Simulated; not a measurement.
The gradient vanishes at this geometry of [AlH2Cl2]− (point group C2v).

```xyz
5

Al    -0.1516    -0.1516     0.0318
Cl     2.1278    -0.1423    -0.2084
Cl    -0.1423     2.1278    -0.2084
H     -1.7880    -0.0458     0.1924
H     -0.0458    -1.7880     0.1924
```
Charge -1, spin multiplicity 1.

Minimum or saddle, according to PBE/def2-TZVPD, restricted as run?

First-order saddle, 543i cm⁻¹. Modes (cm⁻¹): 543i, 195, 276, 374, 594, 702, 974, 1572, 1668. The lowest imaginary mode moves mainly H4, H5. Stepping along it and relaxing lowers the energy by 38.6 kcal/mol: the bonds are kept, in a shape that is tetrahedral (that point against this one: Al–Cl 2.23 against 2.29 Å; sorted bond angles differing by up to 68°), and the point group is then C2v (minimum).
